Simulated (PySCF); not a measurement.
Isomers of C7H15NSi, one GFN2-xTB conformer each. Single-point energies are computed at PBE0/pcSseg-1 (PySCF, gas phase, no added dispersion term), electronic only.

Task: Rank them by PBE0/pcSseg-1 energy, lowest first (kJ/mol).
A. `[CH2:1]=[CH:2][N:3]([SiH3:4])[C@H:5]([CH3:6])[CH:7]1[CH2:8][CH2:9]1` with C1–C2–N3–Si4 2°, C2–N3–C5–C6 64°, N3–C5–C7–C8 -139°
B. `[CH3:1][Si@@H:2]1[CH2:3][CH2:4][CH2:5][N:6]1[CH:7]1[CH2:8][CH2:9]1` with C5–N6–C7–C8 158°, C1–Si2–C3–C4 -146°, Si2–C3–C4–C5 40°, C3–C4–C5–N6 -36°, C4–C5–N6–C7 -164°
C. `[CH2:1]=[CH:2][N:3]([SiH3:4])[C@H:5]([CH3:6])[C:7](=[CH2:8])[CH3:9]` with C1–C2–N3–Si4 7°, C2–N3–C5–C6 70°, N3–C5–C7–C8 118°
D. `[CH2:1]=[C:2]([CH3:3])[C@@H:4]1[CH2:5][CH2:6][N:7]([SiH3:8])[CH2:9]1` with C1–C2–C4–C5 -5°, C2–C4–C5–C6 -162°, C4–C5–C6–N7 26°, C5–C6–N7–Si8 162°, C6–N7–C9–C4 -23°
E. `[CH:1]#[C:2][C@@:3]([CH3:4])([SiH2:5][CH3:6])[N:7]([CH3:8])[CH3:9]` with C2–C3–Si5–C6 167°, C2–C3–N7–C8 -57°
F. `[NH2:1][Si:2]1([CH2:3][CH:4]2[CH2:5][CH2:6]2)[CH2:7][CH2:8][CH2:9]1` with H–N1–Si2–C3 40° and -179°, N1–Si2–C3–C4 -58°, Si2–C3–C4–C5 156°

Result: B (0.0), F (13.6), D (56.5), C (113.3), A (132.7), E (243.1).

As drawn, the lowest has a three-membered ring, which the highest lacks; the highest has a C≡C bond, which the lowest lacks. GFN2-xTB itself gives, in the same order: 36.3, 152.6, 0.0, 79.8, 70.6, 263.6. GFN2-xTB puts C=C(C)[C@@H]1CCN([SiH3])C1 lowest instead; measured from each level's own lowest isomer, the values differ by up to 139.0 kJ/mol (N[Si]1(CC2CC2)CCC1: 152.6 against 13.6).

Task: Which frontier levels, dipoles and rotational constants go with these structures?

Result: 
```json
{"SMILES": "C[Si@@H]1CCCN1C1CC1", "HOMO (eV, PBE0/pcSseg-1)": "-5.92", "LUMO (eV)": "1.38", "dipole (D)": "0.54", "A, B, C (MHz)": "1926, 1201, 829.5"}
{"SMILES": "N[Si]1(CC2CC2)CCC1", "HOMO (eV, PBE0/pcSseg-1)": "-6.75", "LUMO (eV)": "1.23", "dipole (D)": "1.11", "A, B, C (MHz)": "3022, 735.4, 686.9"}
{"SMILES": "C=C(C)[C@@H]1CCN([SiH3])C1", "HOMO (eV, PBE0/pcSseg-1)": "-6.10", "LUMO (eV)": "0.50", "dipole (D)": "0.84", "A, B, C (MHz)": "2978, 733.6, 625.5"}
{"SMILES": "C=CN([SiH3])[C@H](C)C(=C)C", "HOMO (eV, PBE0/pcSseg-1)": "-5.92", "LUMO (eV)": "0.10", "dipole (D)": "1.28", "A, B, C (MHz)": "1805, 953.2, 912.0"}
{"SMILES": "C=CN([SiH3])[C@H](C)C1CC1", "HOMO (eV, PBE0/pcSseg-1)": "-5.82", "LUMO (eV)": "0.74", "dipole (D)": "1.57", "A, B, C (MHz)": "1850, 920.4, 861.0"}
{"SMILES": "C#C[C@@](C)([SiH2]C)N(C)C", "HOMO (eV, PBE0/pcSseg-1)": "-6.32", "LUMO (eV)": "0.82", "dipole (D)": "0.76", "A, B, C (MHz)": "1631, 1144, 975.3"}
```

Run times: 6 timed runs behind this (PBE0/pcSseg-1 NMR shielding; inputs of 24 atoms) took 41 s to 3.1 min of wall time each (median 92 s), on one thread of various Arm Neoverse and Intel Xeon processors. The hosts were shared, so the times are rough.
